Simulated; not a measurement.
Values are calculated unless marked as measured or tabulated.
Species: Ag XI. Configuration: [Kr] 4d1.

Code: a radial shooting solver on a logarithmic mesh with Libxc functionals. Model: non-relativistic Kohn-Sham, r2SCAN, spin-polarised, spherical densities, point nucleus; open shells are filled with parallel spins first (spin-orbit coupling, left out, can overturn this in heavy ions); meta-GGA in the generalised Kohn-Sham scheme; relativity is left out, which matters for an element this heavy.

Energy parts (eV):
| part | energy |
|---|---|
| total | -140680.853 |
| kinetic | 140631.408 |
| electron-nucleus | -327467.966 |
| Hartree | 49944.405 |
| exchange-correlation | -3788.701 |

Orbitals (lengths in bohr, moments of r in powers of bohr; r(max) is where P^2 peaks):
| orbital | occ. | eigenvalue (eV) | r(max) |
|---|---|---|---|
| 1s up | 1 | -24779.49 | 0.02144 |
| 1s down | 1 | -24779.49 | 0.02144 |
| 2s up | 1 | -3763.241 | 0.1190 |
| 2s down | 1 | -3762.725 | 0.1190 |
| 2p up | 3 | -3513.209 | 0.09342 |
| 2p down | 3 | -3512.842 | 0.09342 |
| 3s up | 1 | -854.5926 | 0.3434 |
| 3s down | 1 | -854.4621 | 0.3434 |
| 3p up | 3 | -753.3777 | 0.3302 |
| 3p down | 3 | -753.1807 | 0.3302 |
| 3d up | 5 | -567.7490 | 0.2738 |
| 3d down | 5 | -567.3535 | 0.2739 |
| 4s up | 1 | -272.9327 | 0.8236 |
| 4s down | 1 | -271.0992 | 0.8228 |
| 4p up | 3 | -238.1485 | 0.8496 |
| 4p down | 3 | -236.2811 | 0.8489 |
| 4d up | 1 | -178.9304 | 0.9071 |
| 4d down | 0 | -176.9458 | 0.9059 |

The highest occupied level is 4d up at -178.93 eV. Summed over all electrons, <r^2> = 11.40 bohr^2, which gives a Langevin (diamagnetic) susceptibility term of -9.03 x 10^-6 cm^3/mol. The spin density at the nucleus is -0.6841 e/bohr^3 (1s 0.0024, 2s -0.4950, 3s 0.1949, 4s -0.3864). Virial ratio -V/T = 2.00035. For comparison, the ionisation energy in NIST's Atomic Spectra Database is 188 eV (theoretical). In exact Kohn-Sham theory the highest level is minus the ionisation energy, but local and semilocal functionals leave it too shallow, through self-interaction and a potential that decays too fast; potentials with the right tail come closer. Spin moment in Bohr magnetons: 1. The electron density at the nucleus is 7.286e+04 e/bohr^3. The density falls to 0.001 e/bohr^3 at r = 2.17 bohr.

Run time: the run behind this took 0.12 s on one thread (processor not recorded).
